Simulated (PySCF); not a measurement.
Cl₆Sc₂, neutral, multiplicity 1.

```xyz
8

Sc     0.0000     0.0000     1.7867
Sc     0.0000     0.0000    -1.7867
Cl    -1.7292     0.0000     0.0000
Cl     0.0000     1.9152     2.9796
Cl     0.0000    -1.9152     2.9796
Cl     1.7292     0.0000     0.0000
Cl     0.0000     1.9152    -2.9796
Cl     0.0000    -1.9152    -2.9796
```

Coordinates come from a B3LYP-D3(BJ)/def2-SVP optimisation.

Computed with PySCF with KT2/pcSseg-1. Non-relativistic, no solvent.

Q: Give the absolute GIAO shielding of each atom: isotropic value and principal components (ppm). (The exact figures need the calculation; the answer reports its results.)

A: 
```csv
atom,σ(iso),σ11,σ22,σ33,span
Sc1,199.6,-117.6,176.6,539.8,657.5
Sc2,199.6,-117.6,176.5,539.8,657.5
Cl3,463.3,174.2,589.7,626.0,451.9
Cl4,181.0,-363.1,-112.5,1018.6,1381.7
Cl5,181.0,-363.2,-112.5,1018.6,1381.8
Cl6,463.3,174.2,589.7,626.0,451.9
Cl7,181.0,-363.2,-112.5,1018.6,1381.8
Cl8,181.0,-363.2,-112.5,1018.6,1381.8
```
